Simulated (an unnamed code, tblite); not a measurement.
Cost and result up the ladder for Fe tetrafluorophthalocyanine (C₃₂H₁₂F₄FeN₈) (57 atoms). Charge 0, multiplicity 3. Geometry: PBE-D4/def2-SVP.

```xyz
57

F     0.501    5.348   -5.685
C     0.160    4.233   -5.016
C    -0.683    3.302   -5.665
C    -1.064    2.128   -5.009
C    -0.584    1.920   -3.706
C     0.257    2.865   -3.076
C     0.649    4.046   -3.719
C     0.558    2.334   -1.752
N     1.328    2.973   -0.886
C     1.597    2.490    0.315
N     1.151    1.293    0.862
C     1.684    1.201    2.142
N     1.517    0.223    3.017
C     0.775   -0.841    2.752
N     0.078   -1.113    1.580
C    -0.555   -2.337    1.751
N    -1.325   -2.975    0.885
C    -1.595   -2.491   -0.316
N    -1.150   -1.294   -0.863
C    -1.684   -1.201   -2.143
N    -1.517   -0.223   -3.017
C    -0.775    0.841   -2.753
N    -0.076    1.112   -1.581
C    -2.498   -2.375   -2.427
C    -3.236   -2.744   -3.560
C    -3.913   -3.965   -3.482
F    -4.640   -4.377   -4.537
C    -3.871   -4.795   -2.339
C    -3.129   -4.410   -1.216
C    -2.442   -3.188   -1.274
C    -0.255   -2.867    3.075
C    -0.646   -4.048    3.719
C    -0.157   -4.234    5.016
F    -0.497   -5.349    5.685
C     0.685   -3.302    5.665
C     1.065   -2.127    5.008
C     0.585   -1.921    3.705
C     2.498    2.375    2.427
C     3.233    2.746    3.561
C     3.908    3.968    3.484
F     4.631    4.382    4.540
C     3.867    4.797    2.341
C     3.128    4.410    1.216
C     2.443    3.187    1.273
H    -1.021    3.529   -6.686
H    -1.718    1.386   -5.489
H     1.303    4.787   -3.239
H    -3.284   -2.116   -4.460
H    -4.433   -5.740   -2.361
H    -3.082   -5.038   -0.315
H    -1.298   -4.790    3.239
H     1.024   -3.528    6.686
H     1.718   -1.384    5.488
H     3.280    2.119    4.462
H     4.427    5.743    2.364
H     3.080    5.038    0.315
Fe    0.001   -0.001   -0.001
```

The unnamed code on 4 threads of AMD EPYC 7R13 on a shared host and a share (37 GiB) of an NVIDIA H100 80GB HBM3; xTB runs through tblite. Times are rough, summed over both states, and most runs start from the orbitals of an earlier one. PBE0-D4/def2-SVP serves as the yardstick here, not as an exact answer. The other state is a quartet, and no other spin of it was run.

The xTB rows come from tblite. Single mean-field runs in def2-SVP are fitted with def2-universal-jkfit. HOMO above LUMO, or a gap near zero within one spin, warns that the state may not be the lowest or that an electron is smeared out.

Raw xTB energies of ions are shifted by several eV, and xTB has no spin-polarisation term.

```csv
level,functions,vertical IE (eV),difference from PBE0-D4/def2-SVP (eV),remarks
PBE-D4/def2-SVP,707,6.48,-0.12,gap within one spin near zero (+1 quartet)
r2SCAN-D4/def2-SVP (with forces),707,6.61,0.02,gap within one spin near zero (+1 quartet)
GFN2-xTB,197,11.78,5.18,–
PBE0-D4/def2-SVP,707,6.59,0.00,–
GFN1-xTB,209,12.56,5.97,–
```

Question: Estimate how long each takes.

Answer: PBE-D4/def2-SVP 31 s; PBE0-D4/def2-SVP 57 s; r2SCAN-D4/def2-SVP (with forces) 96 s. On shared hardware such times vary by a factor of up to 3.
